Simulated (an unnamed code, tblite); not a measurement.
Removing and adding an electron: cis-HfF2(guanMe)2 (C₁₀H₂₄F₂HfN₆). Charge 0, multiplicity 1. Geometry: r2SCAN-D4/def2-SVP. The unnamed code, gas phase; energy differences of separate SCF runs; the oxidised species was run as a doublet alone; the reduced species was run as a doublet alone.

Cartesian coordinates in Å:
```
Hf -1.818 -0.369 0.226
F -2.857 -0.828 1.808
F -3.295 -0.422 -1.042
N 0.145 -1.227 0.951
C 1.350 -0.672 1.520
C 0.159 -2.188 0.020
N 1.169 -3.114 -0.108
C 1.887 -3.615 1.045
C 1.545 -3.663 -1.394
N -0.923 -2.142 -0.778
C -1.463 -3.293 -1.469
H 2.235 -0.831 0.873
H 1.590 -1.083 2.520
H 1.219 0.416 1.652
H 1.376 -3.303 1.964
H 1.897 -4.721 1.021
H 2.937 -3.266 1.082
H 1.112 -3.056 -2.199
H 1.221 -4.713 -1.526
H 2.645 -3.631 -1.498
H -2.557 -3.186 -1.538
H -1.090 -3.392 -2.505
H -1.245 -4.239 -0.940
N -1.461 1.655 1.077
C -2.217 2.539 1.937
C -0.705 2.078 0.047
N -0.128 3.325 -0.021
C 0.305 4.034 1.164
C 0.042 4.012 -1.284
N -0.572 1.145 -0.903
C 0.578 1.070 -1.771
H -2.512 3.473 1.422
H -1.673 2.820 2.858
H -3.135 2.024 2.259
H 0.345 3.344 2.016
H 1.324 4.432 1.001
H -0.354 4.883 1.424
H -0.514 3.486 -2.070
H 1.103 4.092 -1.590
H -0.368 5.036 -1.206
H 0.846 0.010 -1.924
H 0.395 1.497 -2.776
H 1.462 1.585 -1.346
```

In the def2 sets Hf takes a core potential; there is no spin–orbit coupling. The xTB rows come from tblite. Single mean-field runs in def2-TZVP are fitted with def2-universal-jkfit. HOMO above LUMO, or a gap near zero within one spin, warns that the state may not be the lowest or that an electron is smeared out.

| level | −HOMO (eV) | vertical IE (eV) | −LUMO (eV) | vertical EA (eV) | HOMO–LUMO gap (eV) | IE − EA (eV) | remarks |
| --- | --- | --- | --- | --- | --- | --- | --- |
| GFN1-xTB | 9.98 | 12.21 | 7.86 | 5.16 | 2.13 | 7.04 | – |
| PBE-D4/def2-TZVP | 4.77 | 6.90 | 0.88 | -0.91 | 3.89 | 7.81 | HOMO above zero (-1 doublet), gap within one spin near zero (-1 doublet) |
| PBE0-D4/def2-TZVP | 5.98 | 7.32 | -0.06 | -1.25 | 6.03 | 8.57 | HOMO above zero (-1 doublet) |

Task: Estimate the rows for GFN2-xTB, revPBE-D4/def2-TZVP.

Result: 
| level | −HOMO (eV) | vertical IE (eV) | −LUMO (eV) | vertical EA (eV) | HOMO–LUMO gap (eV) | IE − EA (eV) | remarks |
| --- | --- | --- | --- | --- | --- | --- | --- |
| GFN2-xTB | 9.30 | 11.55 | 5.99 | 3.88 | 3.31 | 7.68 | – |
| revPBE-D4/def2-TZVP | 4.71 | 6.94 | 0.77 | -0.92 | 3.94 | 7.86 | HOMO above zero (-1 doublet), gap within one spin near zero (-1 doublet) |

Relaxing the oxidised species (r2SCAN-D4/def2-SVP) changes its energy by -0.25 eV at PBE-D4/def2-TZVP, so the adiabatic ionisation energy to this nearest minimum is 6.65 eV. At PBE0-D4/def2-TZVP it is 7.01 eV.     A HOMO above zero means that the electron is unbound at that level or that self-interaction error raises the level; the energy of removing that electron tells which. Raw xTB energy differences between charge states are shifted by several eV; the methods need an empirical correction for them. Sets without diffuse functions give affinities that are too small. A negative affinity means that the extra electron isn't bound; its size then hangs on the basis.

Wall times with 43 atoms in the input: revPBE-D4/def2-TZVP single point in the unnamed code (3 runs), 8.5 to 13 s each on one NVIDIA H100 GPU, with 2 threads; PBE-D4/def2-TZVP single point in the unnamed code (4 runs), 9 to 16 s each on one NVIDIA H100 GPU, with 2 threads; PBE0-D4/def2-TZVP single point in the unnamed code (3 runs), 12 to 18 s each on one NVIDIA H100 GPU, with 2 threads. They ran on 2 threads of AMD EPYC 7R13, plus one NVIDIA H100 GPU. The times give a sense of scale, and aren't a controlled comparison. The hosts and some GPUs were shared, so the times are rough. The unnamed code was a development build.
